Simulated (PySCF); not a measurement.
CH8N2Si3, SMILES C1=N[SiH2][SiH2]N[SiH2]1. Heavy atoms are numbered as in [CH:1]1=[N:2][SiH2:3][SiH2:4][NH:5][SiH2:6]1. Hydrogens are named by the atom that carries them.

Geometry optimised at PBE0-D3(BJ)/def2-SVP. The structure was generated by enumeration, and PubChem lists no compound with its InChIKey, so it may never have been made.

These are r2SCAN/def2-TZVP (PySCF) values and carry that method's errors.

Atomic charges (e), one atom of each kind:

```
atom        Löwdin    IAO  meta-Löwdin
----------  ------  -----  -----------
C1 (CH)      -0.34  -0.21        -0.16
N2           -0.01  -0.50        -0.43
Si3 (SiH2)    0.16   0.60         0.48
Si4 (SiH2)    0.10   0.58         0.47
N5 (NH)      -0.22  -0.95        -0.80
Si6 (SiH2)    0.22   0.87         0.71
H on C1       0.13   0.13         0.10
H on Si3     -0.03  -0.11        -0.09
H on Si4     -0.04  -0.14        -0.11
H on N5       0.18   0.28         0.24
H on Si6     -0.04  -0.15        -0.12
```

Problem. Give the Mayer and Wiberg (Löwdin basis) orders of the bonds. (The exact figures need the calculation; the answer reports its results.)

Solution. 
```tsv
bond	Mayer	Wiberg
C1–N2	1.86	2.37
N2–Si3	1.09	1.32
Si3–Si4	0.91	1.06
Si4–N5	1.09	1.40
C1–Si6	0.96	1.10
N5–Si6	1.13	1.43
```
